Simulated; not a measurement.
Cr5+, 19 electrons, occupied as [Ne] 3p6 3d1 4s2 (not the ground configuration).

All-electron calculation, Dirac Kohn-Sham, B86b exchange with PBE correlation, spin-unpolarised, spherical densities, finite nucleus; open shells fill j = l - 1/2 first; Fermi nuclear charge, rms radius 3.6452 fm. Program: a radial shooting solver on a logarithmic mesh with Libxc functionals.

Energy parts (hartree):
| part | energy |
|---|---|
| total | -1036.63911 |
| kinetic | 1049.04610 |
| electron-nucleus | -2402.36778 |
| Hartree | 361.80427 |
| exchange-correlation | -45.12169 |

Orbitals (lengths in bohr, moments of r in powers of bohr; <r^-3> diverges for s and p1/2):
orbital  occ.  eigenvalue (hartree)  <r^-3>       <r^4>
1s1/2       2             -220.4604       -  0.00007587
2s1/2       2             -28.83077       -     0.01784
2p1/2       2             -25.13565       -     0.01359
2p3/2       4             -24.81698   355.4     0.01410
3s1/2       0              -6.41620       -      0.9829
3p1/2       2              -5.34024       -       1.159
3p3/2       4              -5.29245   53.60       1.191
3d3/2       1              -3.60586   5.997       1.563
3d5/2       0              -3.59949   5.926       1.573
4s1/2       2              -2.23277       -       25.49
4p1/2       0              -1.91264       -       34.30
4p3/2       0              -1.90242   11.48       34.95

The highest occupied level is 4s1/2 at -60.757 eV. The configuration is held as typed, so some empty levels lie below it. Summed over all electrons, <r^2> = 15.24 bohr^2, which gives a Langevin (diamagnetic) susceptibility term of -12.1 x 10^-6 cm^3/mol. The electron density at the nucleus is 1.134e+04 e/bohr^3. The density falls to 0.001 e/bohr^3 at r = 3.31 bohr.

Cost: the run behind this needed 0.11 s of wall time on one thread of Intel Xeon Platinum 8259CL. The host was shared with other jobs.
